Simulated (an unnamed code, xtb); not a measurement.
One start, two levels: Cl5Si2 (intended: SMILES Cl[Si](Cl)[Si](Cl)(Cl)Cl), all coordinates scaled by 1.25.

```xyz
7

Cl     1.8403     0.7391    -2.9171
Si    -0.3135     0.8037    -1.5791
Cl    -0.8280     3.2488    -1.1251
Si    -0.1322    -0.7586     0.8532
Cl     1.6833    -0.3413     2.5784
Cl    -2.3482    -0.5138     2.0541
Cl     0.0984    -3.1777     0.1354
```
Charge 0, spin multiplicity 2.

With GFN2-xTB in xtb the first stationary point (very flat minimum (lowest mode 16 cm⁻¹; its symmetry is not resolved)) lies 464.3 kJ/mol below the start; the intended bonds are there; point group C1, close to Cs.

Question: What does B3LYP (VWN5)/def2-TZVP, unrestricted in the unnamed code give from the same start?

Answer: The same connectivity: the first stationary point (minimum) lies 553.7 kJ/mol below the start; the intended bonds are there; point group Cs.
Bonds (Å): Cl1–Si2 2.067, Si2–Cl3 2.067, Si2–Si4 2.375, Si4–Cl5 2.053, Si4–Cl6 2.052, Si4–Cl7 2.052; angles (°): Cl1–Si2–Cl3 109.5, Cl1–Si2–Si4 108.9, Cl3–Si2–Si4 108.9, Si2–Si4–Cl5 113.2, Si2–Si4–Cl6 108.1, Si2–Si4–Cl7 108.2, Cl5–Si4–Cl6 109.1, Cl5–Si4–Cl7 109.1, Cl6–Si4–Cl7 109.1. GFN2-xTB: This xTB method has no spin polarisation; the multiplicity only sets the occupations.
B3LYP (VWN5): <S²> = 0.75. Bonds are judged by distance (1.2 times the sum of covalent radii, 1.32 for bridging hydrogen, 1.5 where pieces are held stiffly; atoms across a flat four-ring of two O, N, S or halogen bridges, and doubly bridged s-block atoms, are not joined).
